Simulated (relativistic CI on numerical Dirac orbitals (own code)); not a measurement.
## Calculated levels, Ac⁶⁵⁺

Method of calculation: Dirac-Coulomb-Breit CI, orbitals from a KLI potential per configuration, QED by a radiative potential, unscaled Slater integrals (own radial code, finite nucleus).

Configurations in the expansion (outside the closed core [Ne]): 3s²3p⁶3d⁶, 3s²3p⁵3d⁷, 3s²3p⁴3d⁸, 3s3p⁶3d⁷, 3p⁶3d⁸, 3s3p⁵3d⁸, 3s²3p⁶3d⁵4s, 3s²3p⁶3d⁵4p, 3s²3p⁴3d⁷4s, 3s²3p⁶3d⁵4d, 3s²3p⁴3d⁷4p, 3s²3p⁵3d⁶4s, 3s²3p⁶3d⁵4f, 3s²3p⁴3d⁷4d, 3s3p⁵3d⁷4s, 3s²3p⁵3d⁶4p, 3s²3p⁶3d⁴4s², 3s²3p⁵3d⁶4d, 3s3p⁶3d⁶4s, 3p⁶3d⁷4s, 3s²3p⁶3d⁵5s, 3p⁶3d⁷4p, 3p⁶3d⁷4d, 3s3p⁶3d⁵4s². Levels of other configurations are missing.

The lowest level is 3s²3p⁶3d⁶ ³F4, with 42 % of that term; Hund's rules for 3s²3p⁶3d⁶ give ⁵D with J = 4, of which the calculation keeps J, while another term leads.

```csv
No.,Configuration,Term,J,E (eV),%,Next component (%),Landé g,jj configuration (%)
1,3s²3p⁶3d⁶,³F,4,0.000,42,25 ⁵D,1.207,3d5/2^2 (99)
2,3s²3p⁶3d⁶,³P,2,10.746,36,22 ³D,1.224,3d5/2^2 (99)
3,3s²3p⁶3d⁶,³P,0,36.351,58,31 ¹S,,3d5/2^2 (98)
4,3s²3p⁶3d⁶,⁵D,3,160.276,55,29 ³F,1.301,3d3/2^3 3d5/2^3 (99)
5,3s²3p⁶3d⁶,⁵D,4,160.602,46,23 ³H,1.177,3d3/2^3 3d5/2^3 (99)
6,3s²3p⁶3d⁶,⁵D,1,166.856,41,32 ³P,1.216,3d3/2^3 3d5/2^3 (99)
7,3s²3p⁶3d⁶,³H,6,169.865,63,36 ¹I,1.088,3d3/2^3 3d5/2^3 (100)
8,3s²3p⁶3d⁶,³G,5,170.341,63,37 ³H,1.120,3d3/2^3 3d5/2^3 (100)
9,3s²3p⁶3d⁶,³F,2,180.187,46,26 ³P,0.997,3d3/2^3 3d5/2^3 (99)
10,3s²3p⁶3d⁶,³D,3,182.152,34,24 ³G,1.064,3d3/2^3 3d5/2^3 (99)
11,3s²3p⁶3d⁶,³P,0,193.108,56,38 ¹S,,3d3/2^3 3d5/2^3 (97)
12,3s²3p⁶3d⁶,¹G,4,200.470,49,24 ³F,1.044,3d3/2^3 3d5/2^3 (99)
13,3s²3p⁶3d⁶,³P,1,202.400,73,22 ³D,1.263,3d3/2^3 3d5/2^3 (99)
14,3s²3p⁶3d⁶,¹D,2,202.957,28,25 ³D,1.108,3d3/2^3 3d5/2^3 (98)
15,3s²3p⁶3d⁶,³F,3,203.187,58,36 ¹F,1.048,3d3/2^3 3d5/2^3 (100)
16,3s²3p⁶3d⁶,⁵D,2,326.643,66,21 ³P,1.410,3d3/2^2 3d5/2^4 (99)
17,3s²3p⁶3d⁶,⁵D,0,329.956,67,31 ¹S,,3d3/2^2 3d5/2^4 (99)
18,3s²3p⁶3d⁶,³H,4,333.156,42,33 ³F,1.097,3d3/2^2 3d5/2^4 (100)
19,3s²3p⁶3d⁶,⁵D,3,337.310,37,17 ³D,1.196,3d3/2^2 3d5/2^4 (99)
20,3s²3p⁶3d⁶,³H,5,338.477,63,37 ³G,1.078,3d3/2^2 3d5/2^4 (100)
21,3s²3p⁶3d⁶,¹I,6,341.890,64,36 ³H,1.043,3d3/2^2 3d5/2^4 (100)
22,3s²3p⁶3d⁶,³F,3,348.257,42,36 ³G,0.978,3d3/2^2 3d5/2^4 (99)
23,3s²3p⁶3d⁶,³D,1,350.154,51,38 ³P,0.969,3d3/2^2 3d5/2^4 (99)
24,3s²3p⁶3d⁶,¹G,4,352.066,48,39 ³G,1.030,3d3/2^2 3d5/2^4 (99)
25,3s²3p⁶3d⁶,³F,2,354.597,35,31 ³P,1.042,3d3/2^2 3d5/2^4 (99)
26,3s²3p⁶3d⁶,³F,2,370.132,64,21 ³P,0.892,3d3/2^2 3d5/2^4 (99)
27,3s²3p⁶3d⁶,³F,4,376.584,62,33 ¹G,1.147,3d3/2^2 3d5/2^4 (99)
28,3s²3p⁶3d⁶,¹D,2,398.375,72,12 ³P,1.029,3d3/2^2 3d5/2^4 (99)
29,3s²3p⁶3d⁶,¹S,0,422.375,77,22 ³P,,3d3/2^2 3d5/2^4 (98)
30,3s²3p⁶3d⁶,³P,1,501.247,57,43 ⁵D,1.484,3d3/2 3d5/2^5 (100)
31,3s²3p⁶3d⁶,¹G,4,515.878,33,24 ³F,1.023,3d3/2 3d5/2^5 (99)
32,3s²3p⁶3d⁶,³P,2,524.058,27,25 ¹D,1.157,3d3/2 3d5/2^5 (99)
33,3s²3p⁶3d⁶,³F,3,527.201,36,23 ¹F,1.056,3d3/2 3d5/2^5 (99)
34,3s²3p⁵3d⁷,⁵G°,6,574.979,58,36 ³H°,1.238,3p3/2^3 3d5/2^3 (99)
35,3s²3p⁵3d⁷,³G°,5,588.481,46,35 ⁵F°,1.213,3p3/2^3 3d5/2^3 (99)
36,3s²3p⁵3d⁷,³P°,0,589.508,59,34 ¹S°,,3p3/2^3 3d5/2^3 (99)
37,3s²3p⁵3d⁷,³D°,3,590.998,52,18 ³F°,1.228,3p3/2^3 3d5/2^3 (99)
38,3s²3p⁵3d⁷,³P°,2,608.926,34,28 ¹D°,1.244,3p3/2^3 3d5/2^3 (99)
39,3s²3p⁵3d⁷,³F°,4,609.483,55,23 ⁵D°,1.250,3p3/2^3 3d5/2^3 (98)
40,3s²3p⁵3d⁷,³P°,2,625.376,35,23 ³D°,1.211,3p3/2^3 3d5/2^3 (99)
41,3s²3p⁵3d⁷,³F°,4,633.100,42,21 ⁵D°,1.198,3p3/2^3 3d5/2^3 (99)
42,3s²3p⁵3d⁷,³D°,3,634.331,50,15 ¹F°,1.204,3p3/2^3 3d5/2^3 (99)
43,3s²3p⁵3d⁷,³D°,3,649.301,40,17 ¹F°,1.254,3p3/2^3 3d5/2^3 (98)
44,3s²3p⁵3d⁷,¹P°,1,650.721,29,26 ³D°,1.195,3p3/2^3 3d5/2^3 (99)
45,3s²3p⁵3d⁷,³P°,1,666.546,34,27 ¹P°,1.161,3p3/2^3 3d5/2^3 (96)
46,3s²3p⁶3d⁶,³P,0,683.971,62,21 ¹S,,3d5/2^6 (99)
47,3s²3p⁵3d⁷,⁵G°,5,743.826,60,15 ⁵F°,1.227,3p3/2^3 3d3/2^3 3d5/2^4 (99)
48,3s²3p⁵3d⁷,³H°,6,749.712,39,33 ⁵G°,1.164,3p3/2^3 3d3/2^3 3d5/2^4 (99)
49,3s²3p⁵3d⁷,⁵F°,4,755.971,30,19 ³G°,1.221,3p3/2^3 3d3/2^3 3d5/2^4 (99)
50,3s²3p⁵3d⁷,⁵D°,3,761.685,21,19 ³F°,1.148,3p3/2^3 3d3/2^3 3d5/2^4 (99)
51,3s²3p⁵3d⁷,³D°,2,761.775,39,21 ⁵D°,1.269,3p3/2^3 3d3/2^3 3d5/2^4 (99)
52,3s²3p⁵3d⁷,⁵D°,4,765.664,43,28 ³G°,1.251,3p3/2^3 3d3/2^3 3d5/2^4 (99)
53,3s²3p⁵3d⁷,³P°,1,766.477,57,20 ⁵D°,1.521,3p3/2^3 3d3/2^3 3d5/2^4 (99)
54,3s²3p⁵3d⁷,³I°,7,767.776,100,,1.125,3p3/2^3 3d3/2^3 3d5/2^4 (100)
55,3s²3p⁵3d⁷,⁵S°,2,772.891,25,22 ³F°,1.281,3p3/2^3 3d3/2^3 3d5/2^4 (99)
56,3s²3p⁵3d⁷,³F°,4,776.463,32,16 ⁵F°,1.167,3p3/2^3 3d3/2^3 3d5/2^4 (99)
57,3s²3p⁵3d⁷,³H°,5,777.560,42,35 ³G°,1.123,3p3/2^3 3d3/2^3 3d5/2^4 (99)
58,3s²3p⁵3d⁷,⁵D°,3,780.636,23,23 ³D°,1.342,3p3/2^3 3d3/2^3 3d5/2^4 (99)
59,3s²3p⁵3d⁷,³D°,3,781.877,37,30 ³F°,1.106,3p3/2^3 3d3/2^3 3d5/2^4 (98)
60,3s²3p⁵3d⁷,³G°,5,783.483,49,32 ¹H°,1.100,3p3/2^3 3d3/2^3 3d5/2^4 (99)
61,3s²3p⁵3d⁷,¹G°,4,784.805,44,29 ³G°,1.070,3p3/2^3 3d3/2^3 3d5/2^4 (99)
62,3s²3p⁵3d⁷,³H°,6,787.232,62,33 ¹I°,1.099,3p3/2^3 3d3/2^3 3d5/2^4 (99)
63,3s²3p⁵3d⁷,³F°,2,792.857,39,19 ³D°,0.976,3p3/2^3 3d3/2^3 3d5/2^4 (99)
64,3s²3p⁵3d⁷,³D°,1,794.801,52,19 ¹P°,0.746,3p3/2^3 3d3/2^3 3d5/2^4 (97)
65,3s²3p⁵3d⁷,³D°,2,805.141,46,17 ³F°,1.074,3p3/2^3 3d3/2^3 3d5/2^4 (98)
66,3s²3p⁵3d⁷,³P°,0,807.180,55,43 ⁵D°,,3p3/2^3 3d3/2^3 3d5/2^4 (97)
67,3s²3p⁵3d⁷,³G°,3,809.598,28,21 ³D°,1.103,3p3/2^3 3d3/2^3 3d5/2^4 (98)
68,3s²3p⁵3d⁷,⁵D°,2,810.756,24,21 ³P°,1.321,3p3/2^3 3d3/2^3 3d5/2^4 (97)
69,3s²3p⁵3d⁷,³F°,3,813.557,37,21 ³G°,1.137,3p3/2^3 3d3/2^3 3d5/2^4 (97)
70,3s²3p⁵3d⁷,³G°,5,816.861,43,30 ¹H°,1.088,3p3/2^3 3d3/2^3 3d5/2^4 (98)
```

Energies count from the lowest computed level; ° marks odd parity. Filled j subshells are mostly left out of the jj labels.

The mean weight of the leading LS term, summed over parents, in these 70 levels is 47 %, and that of the leading jj configuration (from the same eigenvectors) 99 %, so jj coupling describes them better and the LS labels are nominal.

At this charge energies of transitions that change n are usually good to better than 1 %, and those within a shell (Δn = 0) to a few per cent.

LS names give the leading component of a level, which can be under half, so a name can repeat, a term be missing and a line seem to break the LS rules.

Run time: the run behind this took 11 s of wall time on one thread (processor not recorded).
